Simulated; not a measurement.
The numbers below are computed, except where a source is named.
Species: Ar4+. Configuration: [Ne] 3s2 3p1.75 4f0.25 (fractional occupations, a model configuration). Code: a radial shooting solver on a logarithmic mesh with Libxc functionals. Model: scalar-relativistic Kohn-Sham, r2SCAN, spin-polarised, spherical densities, finite nucleus; open shells are filled with parallel spins first; meta-GGA in the generalised Kohn-Sham scheme; Fermi nuclear charge, rms radius 3.4274 fm.

Unscreened Slater integrals over Kohn-Sham orbitals (cm^-1). They are taken over the spin-up orbitals.

\begin{tabular}{lr}
integral & value \\ \hline
F0(4f,4f) & 52637 \\
F2(4f,4f) & 28687 \\
F4(4f,4f) & 18969 \\
F6(4f,4f) & 13970 \\
F0(4f,3p) & 65961 \\
F2(4f,3p) & 15946 \\
G2(4f,3p) & 7369.8 \\
G4(4f,3p) & 4832.2 \\
F0(4f,3s) & 66144 \\
G3(4f,3s) & 4779.8 \\
F0(4f,2p) & 66697 \\
F2(4f,2p) & 1777.3 \\
G2(4f,2p) & 74.879 \\
G4(4f,2p) & 47.875 \\
F0(3p,3p) & 149520 \\
F2(3p,3p) & 76832 \\
F0(3p,3s) & 153680 \\
G1(3p,3s) & 103520 \\
F0(3p,2p) & 200860 \\
F2(3p,2p) & 39372 \\
G0(3p,2p) & 16073 \\
G2(3p,2p) & 16371 \\
F0(3s,3s) & 158310 \\
F0(3s,2p) & 208510 \\
G1(3s,2p) & 17250 \\
F0(2p,2p) & 537360 \\
F2(2p,2p) & 250420 \\
\end{tabular}

Derived for the open shells (J is the average intra-shell exchange parameter used in DFT+U). 3p: J = F2/5 = 15370 cm^-1. 4f: F4/F2 = 0.661, F6/F2 = 0.487, J = (286 F2 + 195 F4 + 250 F6)/6435 = 2393 cm^-1.

Time and hardware: the run behind this took 0.18 s of wall time on one thread (processor not recorded).
